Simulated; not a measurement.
`[CH3][SnH]([Cl])[O][SiH3]` + H₂ → `[CH3][SnH2][Cl]` + `O[SiH3]` at 700 K and 1 bar (hydrogenolysis of the Sn–O bond).

Program: an electronic-structure code. Geometries: PBE0-D4/def2-TZVP. ΔE: electronic, gas phase. CBS: MP2 limit from def2 TZ/QZ plus the TZ coupled-cluster correction, frozen cores. This one scheme is used for every species. def2 core potentials past Kr. For Sn outer-core shells are correlated without core-valence functions, which leaves a few kJ/mol of doubt a bond. One conformer a species, not always the lowest.

```json
{"species": "`[CH3][SnH]([Cl])[O][SiH3]`", "CCSD(T)/CBS energy (Eh)": "-1080.43028", "H − E (kJ/mol)": "291.4", "S (J/(mol·K))": "581.7"}
{"species": "H₂", "CCSD(T)/CBS energy (Eh)": "-1.17544", "H − E (kJ/mol)": "46.8", "S (J/(mol·K))": "155.3"}
{"species": "`[CH3][SnH2][Cl]`", "CCSD(T)/CBS energy (Eh)": "-714.90153", "H − E (kJ/mol)": "195.9", "S (J/(mol·K))": "422.7"}
{"species": "`O[SiH3]`", "CCSD(T)/CBS energy (Eh)": "-366.69042", "H − E (kJ/mol)": "144.6", "S (J/(mol·K))": "321.7"}
```

H − E and S are ideal-gas, rigid-rotor, harmonic terms from PBE0-D4/def2-TZVP, for one conformer and one mirror image of each species. For small species the MP2-based limit differs from directly extrapolated CCSD(T) by up to some mEh (0.8 for H₂); such offsets cancel only in part. 1 Eh = 2625.50 kJ/mol, R = 8.31446 J/(mol·K).

Task: By hand: ΔE, ΔH, ΔS and ΔG.

Result: ΔE = (-714.90153) + (-366.69042) − (-1080.43028) − (-1.17544) = 0.01377 Eh = 36.2 kJ/mol. Δ(H − E) = 195.9 + 144.6 − 291.4 − 46.8 = 2.3, so ΔH = 38.5 kJ/mol. ΔS = 422.7 + 321.7 − 581.7 − 155.3 = 7.4 J/(mol·K). ΔG = 38.5 − 700 × (7.4)/1000 = 33.3 kJ/mol.

Task: By hand: the equilibrium constant, and the temperature at which ΔG would vanish if ΔH and ΔS stayed fixed.

Result: log₁₀ K = −ΔG/(RT ln 10) = -2.5. ΔG = 0 at ΔH/ΔS = 5203 K, far beyond where these terms or the molecules hold.

The number of gas molecules stays the same, so ΔS is small and ΔH decides. A doubt of 5 kJ/mol in ΔE shifts log₁₀ K by 0.4 here. Other conformers and mirror images would add mixing entropy, several J/(mol·K) or more a flexible species. Modes under 60 cm⁻¹, often nearly free rotors, make the harmonic entropy too high. These are equilibria of isolated gas molecules and say nothing of rates. Largest T1 diagnostic: 0.012 (customary marks: 0.02 for closed shells, 0.045 for open ones).

Wall-clock times of runs on species here (2 to 12 atoms): PBE0-D4/def2-TZVP relaxation (4 runs), 0.15 s to 2.2 min each on 2 threads, plus one NVIDIA H100 GPU for one of the runs; PBE0-D4/def2-TZVP vibrational analysis (4 runs), 0.15 s to 2.4 min each on 2 threads, plus one NVIDIA H100 GPU for one of the runs. The processor was AMD EPYC 7R13 (where recorded). Some hosts and some GPUs were shared, so the times are rough. The program was a development build.
